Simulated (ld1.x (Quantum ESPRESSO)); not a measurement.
**Configuration tests for Ba (Z = 56) (TM)**

Ba (Z = 56), norm-conserving Troullier–Martins (Kleinman–Bylander form), made with ld1.x (Quantum ESPRESSO) 7.5 (Wu–Cohen, scalar-relativistic). Core [Kr] 4d10, reference 5s2 5p6 5d0 6s2 6p0. Waves: 5s (bound): rc 1.90 bohr; 5d (bound, empty): rc 2.95 bohr; 4f channel at 0.2 Ry: rc 2.30 bohr; 5p (bound): rc 2.15 bohr. Local part: the p channel. Core correction: none.

Occupied shells without a wave of their own: 6s. They enter only through the test configuration that unscreens the potential.

Energies are relative to the spin-unpolarised reference configuration 5s2 5p6 5d0 6s2 6p0; without spin polarisation the order of configurations can differ from experiment. Not all tests gave a result: 1 of 7 tests not solved or not reliable. Left out of the table: 5s2 5p6 5d0 6s1 6p1 (solver errors, printed error -2.3 eV). The frozen-core shift is the all-electron ΔE with the core orbitals held at their reference shape minus the fully relaxed ΔE.

```csv
valence configuration,charge,ΔE all-electron (eV),error AE − PS (meV),frozen-core shift (meV)
5s2 5p6 5d0 6s1 6p0,+1,5.363,-763,+0.4
5s2 5p6 5d0 6s0 6p0,+2,15.197,-2306,+1.5
5s2 5p6 5d0 6s1.5 6p0,+0.5,2.145,-322,+0.1
5s2 5p5 5d0 6s2 6p0,+1,23.289,+338,+15
5s1 5p6 5d0 6s2 6p0,+1,38.838,+560,+31
5s2 5p6 5d1 6s1 6p0,0,1.344,-481,+2.1
```

Levels in the configuration 5s2 5p6 5d0 6s1.5 6p0:

```json
{"level": "5s", "all-electron (eV)": "-36.421", "pseudo (eV)": "-36.645"}
{"level": "5p", "all-electron (eV)": "-21.436", "pseudo (eV)": "-21.647"}
{"level": "6s", "all-electron (eV)": "-5.352", "pseudo (eV)": "-6.099"}
```

These tests converged, but a pseudo level misses the all-electron one widely, so the file describes the atom poorly there or has found another state: 5s2 5p6 5d0 6s0 6p0: empty 6s by 2.1 eV. The 6s level has no wave, so the channel is fitted at the deeper level alone: the likely source of the large errors.

The potential misses its own reference levels by up to 0.5 eV.

The calculation behind this needed 5.1 s (wall time) on one thread (processor not recorded).
